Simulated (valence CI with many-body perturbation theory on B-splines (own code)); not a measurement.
Values are calculated unless marked as measured or tabulated.
## Level structure of Lr⁸⁸⁺

Level of theory: configuration interaction combined with many-body perturbation theory (CI+MBPT): five valence electrons over a frozen Dirac-Fock core [Ne], a basis of 11 s, 11 p, 10 d, 8 f, 5 g, 2 h functions for each j, with the one-electron correlation potential Σ1, the two-electron term Σ2, the three-electron term Σ3, Breit, model QED; selected CI, second order for the rest, scaled by the run's own slope (own B-spline code, finite nucleus).

No measured spectrum was set against this ion. As an estimate, large intervals hold to a few tenths of a per cent, small ones and those within an open d or f shell to about a per cent. Among the levels kept, up to 3600 cm⁻¹ of a level comes from second order outside the variational space, and about a tenth of that is noise between levels of different J, which matters for small intervals.

Levels 1 to 45 of 175, with energies above the lowest level, (3s^2 3p1/2^2 3p3/2) J=3/2. "Leading %" is the weight of the configuration and term that name the level; weights of strongly mixed levels are sums over their largest components and can fall short. In the jj column 3d3/2^4 stands for four electrons in 3d with j = 3/2.

| No. | Configuration | Term | J | E (Ry) | Leading % | Second component | Leading jj |
| --- | --- | --- | --- | --- | --- | --- | --- |
| 1 | 3s2 3p3 | 2P° | 3/2 | 0.00 | 49 | 28 % 3s2 3p3 2D° | 3s^2 3p1/2^2 3p3/2 (100 %) |
| 2 | 3s2 3p2 3d | 2D | 3/2 | 26.01 | 43 | 32 % 3s2 3p2 3d 4F | 3s^2 3p1/2^2 3d3/2 (100 %) |
| 3 | 3s2 3p2 3d | 2D | 5/2 | 54.93 | 37 | 18 % 3s2 3p2 3d 4D | 3s^2 3p1/2^2 3d5/2 (100 %) |
| 4 | 3s2 3p3 | 4S° | 3/2 | 135.86 | 55 | 44 % 3s2 3p3 2D° | 3s^2 3p1/2 3p3/2^2 (100 %) |
| 5 | 3s2 3p3 | 2D° | 5/2 | 137.01 | 100 |  | 3s^2 3p1/2 3p3/2^2 (100 %) |
| 6 | 3s2 3p3 | 2P° | 1/2 | 138.81 | 100 |  | 3s^2 3p1/2 3p3/2^2 (100 %) |
| 7 | 3s 3p4 | 4P | 5/2 | 158.29 | 62 | 30 % 3s 3p4 2D | 3s 3p1/2^2 3p3/2^2 (92 %) |
| 8 | 3s2 3p2 3d | 4F | 3/2 | 160.50 | 23 | 20 % 3s 3p4 2P | 3s^2 3p1/2 3p3/2 3d3/2 (62 %) |
| 9 | 3s2 3p2 3d | 4F | 5/2 | 161.34 | 47 | 41 % 3s2 3p2 3d 2F | 3s^2 3p1/2 3p3/2 3d3/2 (97 %) |
| 10 | 3s 3p4 | 2S | 1/2 | 161.40 | 32 | 31 % 3s2 3p2 3d 4D | 3s^2 3p1/2 3p3/2 3d3/2 (51 %) |
| 11 | 3s2 3p2 3d | 4D | 1/2 | 162.00 | 48 | 19 % 3s 3p4 2S | 3s^2 3p1/2 3p3/2 3d3/2 (71 %) |
| 12 | 3s2 3p2 3d | 4D | 3/2 | 162.18 | 23 | 22 % 3s2 3p2 3d 2D | 3s^2 3p1/2 3p3/2 3d3/2 (76 %) |
| 13 | 3s2 3p2 3d | 2G | 7/2 | 162.57 | 58 | 25 % 3s2 3p2 3d 2F | 3s^2 3p1/2 3p3/2 3d3/2 (100 %) |
| 14 | 3s2 3p2 3d | 2D | 5/2 | 166.40 | 37 | 24 % 3s2 3p2 3d 2F | 3s^2 3p1/2 3p3/2 3d3/2 (95 %) |
| 15 | 3s2 3p2 3d | 2P | 1/2 | 168.13 | 32 | 25 % 3s2 3p2 3d 4P | 3s^2 3p1/2 3p3/2 3d3/2 (78 %) |
| 16 | 3s2 3p2 3d | 2D | 3/2 | 168.68 | 22 | 21 % 3s 3p4 2P | 3s^2 3p1/2 3p3/2 3d3/2 (62 %) |
| 17 | 3s 3p3 3d | 4D° | 5/2 | 183.94 | 28 | 15 % 3s 3p3 3d 6D° | 3s 3p1/2^2 3p3/2 3d3/2 (97 %) |
| 18 | 3s 3p3 3d | 4D° | 3/2 | 184.11 | 29 | 18 % 3s 3p3 3d 6D° | 3s 3p1/2^2 3p3/2 3d3/2 (96 %) |
| 19 | 3s 3p3 3d | 4P° | 1/2 | 184.50 | 47 | 23 % 3s 3p3 3d 6D° | 3s 3p1/2^2 3p3/2 3d3/2 (99 %) |
| 20 | 3s 3p3 3d | 2F° | 7/2 | 185.23 | 28 | 22 % 3s 3p3 3d 4F° | 3s 3p1/2^2 3p3/2 3d3/2 (99 %) |
| 21 | 3s 3p3 3d | 2D° | 3/2 | 186.85 | 19 | 11 % 3s 3p3 3d 4D° | 3s 3p1/2^2 3p3/2 3d3/2 (79 %) |
| 22 | 3s2 3p 3d2 | 4G° | 5/2 | 187.03 | 31 | 23 % 3s2 3p 3d2 2F° | 3s^2 3p1/2 3d3/2^2 (63 %) |
| 23 | 3s 3p3 3d | 4D° | 1/2 | 188.35 | 36 | 25 % 3s 3p3 3d 2P° | 3s 3p1/2^2 3p3/2 3d3/2 (78 %) |
| 24 | 3s2 3p2 3d | 4D | 7/2 | 188.72 | 48 | 36 % 3s2 3p2 3d 4F | 3s^2 3p1/2 3p3/2 3d5/2 (100 %) |
| 25 | 3s2 3p2 3d | 2G | 9/2 | 190.02 | 66 | 34 % 3s2 3p2 3d 4F | 3s^2 3p1/2 3p3/2 3d5/2 (100 %) |
| 26 | 3s 3p3 3d | 2F° | 5/2 | 190.12 | 19 | 18 % 3s2 3p 3d2 4G° | 3s 3p1/2^2 3p3/2 3d3/2 (64 %) |
| 27 | 3s2 3p2 3d | 2P | 3/2 | 190.30 | 48 | 22 % 3s2 3p2 3d 4P | 3s^2 3p1/2 3p3/2 3d5/2 (99 %) |
| 28 | 3s2 3p2 3d | 2F | 5/2 | 190.68 | 41 | 24 % 3s2 3p2 3d 2D | 3s^2 3p1/2 3p3/2 3d5/2 (100 %) |
| 29 | 3s2 3p2 3d | 4P | 5/2 | 192.35 | 41 | 39 % 3s2 3p2 3d 2D | 3s^2 3p1/2 3p3/2 3d5/2 (99 %) |
| 30 | 3s2 3p2 3d | 2F | 7/2 | 192.82 | 69 | 17 % 3s2 3p2 3d 4F | 3s^2 3p1/2 3p3/2 3d5/2 (99 %) |
| 31 | 3s2 3p2 3d | 2D | 3/2 | 193.85 | 59 | 24 % 3s2 3p2 3d 2P | 3s^2 3p1/2 3p3/2 3d5/2 (100 %) |
| 32 | 3s2 3p2 3d | 2P | 1/2 | 194.11 | 54 | 38 % 3s2 3p2 3d 2S | 3s^2 3p1/2 3p3/2 3d5/2 (99 %) |
| 33 | 3s2 3p 3d2 | 2P° | 1/2 | 194.53 | 39 | 28 % 3s2 3p 3d2 4D° | 3s^2 3p1/2 3d3/2^2 (78 %) |
| 34 | 3s2 3p 3d2 | 2D° | 3/2 | 195.22 | 33 | 24 % 3s2 3p 3d2 4F° | 3s^2 3p1/2 3d3/2^2 (77 %) |
| 35 | 3s 3p2 3d2 | 4F | 3/2 | 210.80 | 44 | 22 % 3s 3p2 3d2 6G | 3s 3p1/2^2 3d3/2^2 (100 %) |
| 36 | 3s 3p3 3d | 4F° | 9/2 | 211.09 | 51 | 24 % 3s 3p3 3d 6D° | 3s 3p1/2^2 3p3/2 3d5/2 (99 %) |
| 37 | 3s 3p2 3d2 | 4F | 5/2 | 211.98 | 22 | 11 % 3s 3p2 3d2 2F | 3s 3p1/2^2 3d3/2^2 (99 %) |
| 38 | 3s 3p3 3d | 2D° | 5/2 | 213.15 | 29 | 21 % 3s 3p3 3d 4D° | 3s 3p1/2^2 3p3/2 3d5/2 (97 %) |
| 39 | 3s 3p3 3d | 4D° | 7/2 | 213.91 | 33 | 18 % 3s 3p3 3d 2F° | 3s 3p1/2^2 3p3/2 3d5/2 (94 %) |
| 40 | 3s 3p3 3d | 2D° | 3/2 | 214.43 | 35 | 16 % 3s 3p3 3d 4D° | 3s 3p1/2^2 3p3/2 3d5/2 (93 %) |
| 41 | 3s 3p2 3d2 | 4P | 1/2 | 214.49 | 42 | 17 % 3s 3p2 3d2 2P | 3s 3p1/2^2 3d3/2^2 (99 %) |
| 42 | 3s 3p3 3d | 2F° | 7/2 | 215.29 | 24 | 16 % 3s 3p3 3d 4D° | 3s 3p1/2^2 3p3/2 3d5/2 (76 %) |
| 43 | 3s2 3p 3d2 | 4F° | 5/2 | 216.31 | 25 | 15 % 3s2 3p 3d2 4D° | 3s^2 3p1/2 3d3/2 3d5/2 (71 %) |
| 44 | 3s2 3p 3d2 | 4G° | 7/2 | 216.47 | 45 | 14 % 3s2 3p 3d2 2G° | 3s^2 3p1/2 3d3/2 3d5/2 (91 %) |
| 45 | 3s 3p3 3d | 2P° | 1/2 | 216.88 | 34 | 25 % 3s 3p3 3d 4D° | 3s 3p1/2^2 3p3/2 3d5/2 (84 %) |

The ionisation energy to 3s2 3p2 3P_0 of the next ion comes out as 13276 eV (NIST: 13300 ± 300 eV (theoretical)). All 175 levels together are meant to be complete up to 368.19 Ry.

Cost: the run behind this needed 2.5 min (wall time) on one thread of Arm Neoverse V1. The host was shared with other jobs, which can slow a run.
